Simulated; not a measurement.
Reaction (formal exchange of groups at a Ge–Br bond): `[OH][GeH]([Cl])[Br]` + `CCl` → `[OH][GeH]([Cl])[CH2]Cl` + HBr

Calculated with an electronic-structure code (gas phase, PBE0-D4/def2-TZVP geometries, no zero-point term in ΔE). CCSD(T)/CBS is the MP2 limit (def2-TZVPP, def2-QZVPP) plus CCSD(T) − MP2 in def2-TZVPP, frozen cores. This one scheme is used for every species. DFT in def2-TZVPP. For Br, Ge outer-core shells are correlated without core-valence functions, which leaves a few kJ/mol of doubt a bond. Scalar relativity is left out up to krypton. Each species was taken in one conformer, which may not be the lowest.

`[OH][GeH]([Cl])[Br]`:

```xyz
6

O     0.616    1.310    0.164
Ge    0.111   -0.318   -0.247
Cl    0.263   -1.571    1.480
Br   -2.089   -0.315   -0.890
H     0.081    1.714    0.854
H     1.018   -0.820   -1.362
```

`CCl`:

Z-matrix (Å, degrees):
```
C
Cl 1 1.773
H 1 1.088 2 108.6
H 1 1.087 2 108.7 3 -120.0
H 1 1.088 2 108.7 3 120.0
```

`[OH][GeH]([Cl])[CH2]Cl`:

Cartesian coordinates in Å:
```
O -1.809 -0.376 0.726
Ge -0.537 0.609 0.007
Cl 0.162 2.020 1.489
C 1.042 -0.447 -0.459
Cl 0.647 -1.569 -1.778
H -1.559 -0.770 1.565
H -1.179 1.351 -1.162
H 1.384 -1.025 0.399
H 1.849 0.207 -0.789
```

HBr:

Z-matrix (Å, degrees):
```
Br
H 1 1.420
```

```csv
level,ΔE (kJ/mol)
r2SCAN-D4,102.7
PBE0-D4,101.6
ωB97X-V,99.5
B2PLYP,102.4
PBE,101.1
r2SCAN,103.7
MP2/def2-TZVPP,96.8
HF/def2-QZVPP,115.4
```

Task: What does CCSD(T)/CBS give? (Best estimate.)

Result: Computed: +95.2 kJ/mol. The listed levels differ from it by 7.5, 6.4, 4.3, 7.2, 5.9, 8.5, 1.6, 20.2 kJ/mol.

Largest T1 diagnostic among the species: 0.010.

In def2-TZVPP, CCSD(T) changes the Hartree–Fock value by −21.7 kJ/mol (the triples alone add −1.6 kJ/mol) and MP2 changes it by −18.7 kJ/mol. The D4 term adds −3.3 kJ/mol with B3LYP and −2.1 kJ/mol with PBE0; it sums over pairs of atoms, weighted by their polarisabilities, and B3LYP, whose exchange is more repulsive, gets the larger term.

CCSD(T)/CBS has its own doubt, a few kJ/mol and more with outer-core shells, so smaller differences from it don't rank the levels.

B3LYP here is the variant with VWN-RPA as its local correlation; programs differ in this.

Wall times of runs on species here (2 to 9 atoms): PBE0-D4/def2-TZVPP single point (4 runs), 0.5 to 5 s each on 2 to 4 threads; r2SCAN-D4/def2-TZVPP single point (4 runs), 1.1 to 6.5 s each on 2 to 4 threads; PBE0-D4/def2-TZVP vibrational analysis (3 runs), 3.5 s to 1.7 min each on 2 to 4 threads; CCSD(T)/def2-QZVPP single point (2 runs), 6.5 to 28 s each on 2 threads; MP2/def2-QZVPP single point (2 runs), 18 to 27 s each on 4 threads; CCSD(T)/def2-TZVPP single point (4 runs), 0.89 s to 5.1 min each on 2 to 4 threads. They ran on AMD EPYC 7R13 or Arm Neoverse V1 (where recorded). Some hosts were shared, so the times are rough. The program was a development build.
